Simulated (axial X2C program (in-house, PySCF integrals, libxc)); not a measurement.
Worked dissociation energy of LvF: HF, with spin–orbit coupling

Calculated with an in-house all-electron X2C program for linear molecules (integrals from PySCF). Two-component (2c) means X2C with spin–orbit coupling and atomic mean-field two-electron Coulomb and Gaunt terms. Basis: Lv dyall-cv3z [14s16p11d8f1g], F dyall-av3z [7s6p3d2f] (cores contracted in-house); Gaussian nuclei, density fitting, unrestricted open shells. Masses: Lv 293 u (mass number), F 18.998 u.

Molecular state: Ω = 3/2 (⟨Sz⟩ = 0.58, ⟨Lz⟩ = 0.92 at HF).

- E(Lv) (2M_J = 2): -52107.564476 hartree
- E(F) (2M_J = 1): -99.496668 hartree
- E(LvF) at Re: -52207.129093 hartree
- ωe: 426.7 cm⁻¹
- ωexe: 1.92 cm⁻¹

(1) Work out De and D0.

Occupations by symmetry block were frozen at the best pattern of an incomplete PBE0 search. Dissociation energies refer to the lowest single-determinant-based atoms at the same level and basis. The determinant is spin-polarised beyond a pure state at some levels (its spin-free form has ⟨S²⟩ too high), which makes Re and μ there less reliable.

Hartree–Fock lacks correlation and underbinds, often by eV.

Each atomic determinant is the lowest at this level and need not be a pure J level. Totals compare only within one Hamiltonian and basis.

Answers

(1) De = -52107.564476 + (-99.496668) − (-52207.129093) = 0.06795 hartree = 1.849 eV. The zero-point energy is ωe/2 − ωexe/4 = 213 cm⁻¹ = 0.026 eV, so D0 = 1.823 eV.

The run behind this (2 atoms in its input) needed 13 s of wall time on one thread of Intel Xeon at 2.3 GHz. The host was shared with other jobs, which can slow a run.
